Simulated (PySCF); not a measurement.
**What settings do to a single point of Tl(NC)3**

The sound run of Tl(NC)3 (singlet) uses PySCF 2.14.0, RKS PBE, Tl def2-SVP with ECP60, N def2-SVP, C def2-SVP; non-relativistic Hamiltonian with scalar-relativistic core potentials where named; density fitting; no spin-orbit coupling, grid (50, 194), threshold 1e-8 Eh and 55 cycles, at the relaxed geometry:

```xyz
7

Tl    0.0000    0.0000    0.0000
N     2.1370    0.0000    0.0000
C     3.3320    0.0000    0.0000
N    -1.0685    1.8507    0.0000
C    -1.6660    2.8856    0.0000
N    -1.0685   -1.8507    0.0000
C    -1.6660   -2.8855    0.0000
```

There Tl1 has a Mulliken charge of 0.83 e and the dipole about the centre of mass is 0.00 D. Each run below changes one thing and starts from free metal ions and neutral atoms unless it says otherwise; with 55 cycles, smearing, a level shift and second-order steps follow where DIIS fails, and their cycles count. Energy shifts count from the sound run.

```csv
change,outcome,cycles,energy shift (eV),largest force component (eV/Å),charge on Tl1 (e),dipole about the centre of mass (D)
"spin (2S) set to 3, limit 83 cycles",refused,–,–,–,–,–
"grid (40, 110)",converged,10,-0.0268,0.02,0.83,0.00
start from a density of up to 30 smeared cycles (not counted),converged,9,0.0000,0.01,0.83,0.00
"N4 put 0.5 Å from Tl1, limit 65 cycles",not converged,65,–,–,–,–
```

Q: How does the run with this change end: all coordinates × 1.12?

A: outcome converged, cycles 11, energy shift (eV) 2.93, largest force component (eV/Å) 9.27, charge on Tl1 (e) 0.79, dipole about the centre of mass (D) 0.00.

Forces carry noise of the integration grid, about 0.01 to 0.03 eV/Å.

Timing: 6 of the runs behind this (PySCF; inputs of 7 atoms; 1 unconverged or failed) lasted 5.7 to 46 s of wall time each (median 12 s), on 2 threads of Arm Neoverse V1. The hosts were shared with other jobs, which can slow a run.
